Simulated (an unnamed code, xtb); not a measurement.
Final energies of ClH5O2Si2 (drawn as O[SiH2]O[SiH2]Cl), multiplicity 1 in kcal/mol relative to the start "torsions set: O1-Si2-O3-Si4 = 180 deg, Si2-O3-Si4-Cl5 = 180 deg, H6-O1-Si2-O3 = -60 deg", each level at its own relaxed geometry (xtb for GFN2-xTB, else the unnamed code in def2-TZVP; the unnamed code runs restricted). A star marks a level that ends at another structure (bonds, symmetry or shape) than PBE0. An optimiser finds the nearest stationary point, so a lower structure may exist.

The structure taken as zero, at PBE0/def2-TZVP:

```xyz
10

O     -0.6938     1.7032    -1.0343
Si    -1.2872     0.6744     0.0900
O     -0.4048    -0.7070     0.1900
Si     1.0853    -1.3348     0.1282
Cl     2.4850     0.1677     0.3249
H      0.1402     2.1397    -0.8517
H     -1.2867     1.2982     1.4359
H     -2.6423     0.3066    -0.3615
H      1.3254    -1.9807    -1.1784
H      1.2790    -2.2671     1.2569
```
Charge 0, spin multiplicity 1.

Some of these ends are very flat (a mode under 20 cm⁻¹), so their symmetry is not resolved and earns no star.

```json
[
 {"start": "torsions set: O1-Si2-O3-Si4 = 0 deg, Si2-O3-Si4-Cl5 = 180 deg, H6-O1-Si2-O3 = -60 deg", "ends at PBE0 as": "same bonds (C1); against the zero: another conformation, O–Si–O–Si torsions 118° against 37°", "GFN2-xTB": "0.3*", "PBE": "0.5", "PBE0": "0.5"},
 {"start": "torsions set: O1-Si2-O3-Si4 = 180 deg, Si2-O3-Si4-Cl5 = 180 deg, H6-O1-Si2-O3 = -60 deg", "ends at PBE0 as": "same bonds (C1)", "GFN2-xTB": "0.0", "PBE": "0.0", "PBE0": "0.0"}
]
```

* torsions set: O1-Si2-O3-Si4 = 0 deg, Si2-O3-Si4-Cl5 = 180 deg, H6-O1-Si2-O3 = -60 deg, GFN2-xTB: same bonds (C1); against PBE0: Cl–Si 2.00 against 2.05 Å; sorted bond angles differing by up to 10°; Cl–Si–O–Si torsions 26° against 86°.
